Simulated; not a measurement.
The numbers below are computed, except where a source is named.
Species: Ds I. Configuration: [Rn] 5f14 6d(up 4.625, down 4.375) 7s(up 0.5, down 0.5) (fractional occupations, a model configuration). Level of theory: non-relativistic Kohn-Sham, r2SCAN, spin-polarised, spherical densities, point nucleus; meta-GGA in the generalised Kohn-Sham scheme; relativity is left out, which matters for an element this heavy (a radial shooting solver on a logarithmic mesh with Libxc functionals).

Unscreened Slater integrals over Kohn-Sham orbitals (hartree). They are taken over the spin-up orbitals.

| integral | value |
|---|---|
| F0(7s,7s) | 0.24241 |
| F0(7s,6d) | 0.29769 |
| G2(7s,6d) | 0.051181 |
| F0(7s,6p) | 0.30822 |
| G1(7s,6p) | 0.015209 |
| F0(6d,6d) | 0.49415 |
| F2(6d,6d) | 0.25853 |
| F4(6d,6d) | 0.17168 |
| F0(6d,6p) | 0.56264 |
| F2(6d,6p) | 0.28380 |
| G1(6d,6p) | 0.34048 |
| G3(6d,6p) | 0.21260 |
| F0(6p,6p) | 0.67289 |
| F2(6p,6p) | 0.36934 |

Derived for the open shells (J is the average intra-shell exchange parameter used in DFT+U). 6d: Racah B = F2/49 - 5 F4/441 = 0.003330 hartree, C = 35 F4/441 = 0.01363 hartree, C/B = 4.09, F4/F2 = 0.664, J = (F2 + F4)/14 = 0.03073 hartree.

Cost: the run behind this took 0.3 s (wall time) on one thread (processor not recorded).
